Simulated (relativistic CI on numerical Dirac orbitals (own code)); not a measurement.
Forbidden lines of Ac⁶⁸⁺

Method of calculation: Dirac-Coulomb-Breit CI, orbitals from a KLI potential per configuration, model QED, unscaled Slater integrals (own radial code, finite nucleus).

Configurations in the expansion (outside the closed core [Ne]): 3s2 3p6 3d3, 3s2 3p5 3d4, 3s 3p6 3d4, 3s2 3p6 3d2 4s, 3s2 3p6 3d2 4p, 3s2 3p6 3d2 4d, 3s2 3p5 3d3 4s, 3s2 3p6 3d2 4f, 3s2 3p5 3d3 4p, 3s 3p6 3d3 4s, 3s2 3p6 3d 4s 4p, 3p6 3d4 4p, 3s 3p6 3d3 4p, 3s2 3p6 3d2 5s, 3s2 3p6 3d2 5p, 3s2 3p6 3d 4p 4d, 3s2 3p6 3d2 5d, 3s2 3p6 3d2 5f, 3s2 3p6 3d2 5g, 3s2 3p6 3d2 6s, 3s 3p6 3d2 4s 4p, 3p6 3d5, 3p5 3d6, 3p5 3d5 4s, 3s2 3p6 3d 4s2, 3s2 3p6 4s2 4p, 3s2 3p6 4s2 4d, 3p6 3d4 4s, 3p5 3d4 4s2, 3s2 3p6 3d 4s 4d, 3s2 3p6 4s 4p 4d, 3s2 3p6 4s 4d2, 3s2 3p5 3d 4s2 4d, 3s2 3p6 3d 4p2, 3s2 3p6 4s 4p2, 3s2 3p6 4p3, 3s2 3p6 4p2 4d, 3s2 3p5 3d 4s 4p2, 3s2 3p6 3d 4d2, 3s2 3p6 4p 4d2, 3s2 3p6 4d3, 3s2 3p5 3d 4s 4d2, 3s 3p6 3d2 4s2, 3s 3p6 3d 4s2 4p, 3s 3p6 3d 4s2 4d. Double excitations out of closed p, d and f shells are left out; levels of such configurations are missing from the list, as are those of other unlisted configurations, and high levels can miss mixing partners. These lack a partner that the ground configuration has and come out too high: 3s2 3p5 3d3 4p.

| λ vac (Å) | Lower | Upper | Type | A (s⁻¹) | gf | Branching (%) |
| --- | --- | --- | --- | --- | --- | --- |
| 3.9219 | 3s2 3p6 3d3 2D_3/2 [1] | 3s2 3p6 3d2 4s 4P_1/2 [265] | E2 | 4.11e+10 | 1.90e-04 | 24.8 |
| 3.9485 | 3s2 3p6 3d3 4F_5/2 [2] | 3s2 3p6 3d2 4s 4F_5/2 [271] | E2 | 1.14e+10 | 1.60e-04 | 6.7 |
| 3.9503 | 3s2 3p6 3d3 4F_5/2 [2] | 3s2 3p6 3d2 4s 4F_7/2 [270] | E2 | 3.24e+10 | 6.06e-04 | 21.4 |
| 3.9602 | 3s2 3p6 3d3 4P_3/2 [3] | 3s2 3p6 3d2 4s 4F_7/2 [270] | E2 | 1.36e+10 | 2.56e-04 | 9.0 |
| 3.9605 | 3s2 3p6 3d3 2D_3/2 [1] | 3s2 3p6 3d2 4s 2F_5/2 [264] | E2 | 5.27e+10 | 7.44e-04 | 29.3 |
| 3.9629 | 3s2 3p6 3d3 2H_9/2 [4] | 3s2 3p6 3d2 4s 4F_5/2 [271] | E2 | 2.68e+10 | 3.78e-04 | 15.8 |
| 3.9630 | 3s2 3p6 3d3 2D_3/2 [1] | 3s2 3p6 3d2 4s 4F_3/2 [263] | E2 | 1.79e+10 | 1.69e-04 | 13.2 |
| 3.9647 | 3s2 3p6 3d3 2H_9/2 [4] | 3s2 3p6 3d2 4s 4F_7/2 [270] | E2 | 8.62e+09 | 1.63e-04 | 5.7 |
| 4.1806 | 3s2 3p6 3d3 4F_5/2 [2] | 3s2 3p6 3d2 4s 2F_5/2 [264] | E2 | 1.22e+10 | 1.92e-04 | 6.8 |
| 4.1824 | 3s2 3p6 3d3 4F_7/2 [8] | 3s2 3p6 3d2 4s 4F_5/2 [271] | E2 | 4.81e+10 | 7.57e-04 | 28.3 |
| 4.1835 | 3s2 3p6 3d3 4F_5/2 [2] | 3s2 3p6 3d2 4s 4F_3/2 [263] | E2 | 3.32e+10 | 3.48e-04 | 24.4 |
| 4.1844 | 3s2 3p6 3d3 4F_7/2 [8] | 3s2 3p6 3d2 4s 4F_7/2 [270] | E2 | 2.30e+10 | 4.82e-04 | 15.2 |
| 4.1928 | 3s2 3p6 3d3 4F_9/2 [9] | 3s2 3p6 3d2 4s 4F_7/2 [270] | E2 | 2.77e+10 | 5.85e-04 | 18.4 |
| 4.1945 | 3s2 3p6 3d3 4P_3/2 [3] | 3s2 3p6 3d2 4s 4F_3/2 [263] | E2 | 3.05e+10 | 3.22e-04 | 22.4 |
| 4.1968 | 3s2 3p6 3d3 2H_9/2 [4] | 3s2 3p6 3d2 4s 2F_5/2 [264] | E2 | 6.05e+10 | 9.58e-04 | 33.6 |
| 4.1989 | 3s2 3p6 3d3 2G_7/2 [5] | 3s2 3p6 3d2 4s 2F_5/2 [264] | E2 | 3.26e+10 | 5.17e-04 | 18.1 |
| 4.2017 | 3s2 3p6 3d3 2G_7/2 [5] | 3s2 3p6 3d2 4s 4F_3/2 [263] | E2 | 2.41e+10 | 2.55e-04 | 17.7 |
| 4.2020 | 3s2 3p6 3d3 4P_3/2 [10] | 3s2 3p6 3d2 4s 4F_5/2 [271] | E2 | 3.14e+10 | 4.99e-04 | 18.5 |
| 4.2040 | 3s2 3p6 3d3 2D_5/2 [7] | 3s2 3p6 3d2 4s 4P_1/2 [265] | E2 | 9.63e+10 | 5.10e-04 | 58.1 |
| 4.2089 | 3s2 3p6 3d3 2H_11/2 [11] | 3s2 3p6 3d2 4s 4F_7/2 [270] | E2 | 1.66e+10 | 3.52e-04 | 11.0 |

Terms are leading LS components. Brackets give the number of a level in order of energy, since labels repeat. The list gives strong lines, with weight on those to low levels, among the lowest 400 of 4747 levels, so that lines to higher ones, which can be the strongest, are missing. Levels whose partners in the same complex of configurations lie outside the list can be far off, and so can their lines. Rates are taken at the computed energies, electric ones in the length gauge.

At this charge energies of transitions that change n are usually good to better than 1 %, and those within a shell (Δn = 0) to a few per cent.

LS names give the leading component of a level, which can be under half, so a name can repeat, a term be missing and a line seem to break the LS rules.

Timing: the calculation behind this took 8.3 s (wall time) on one thread of Intel Xeon Platinum 8375C (Ice Lake). The host was shared with other jobs.
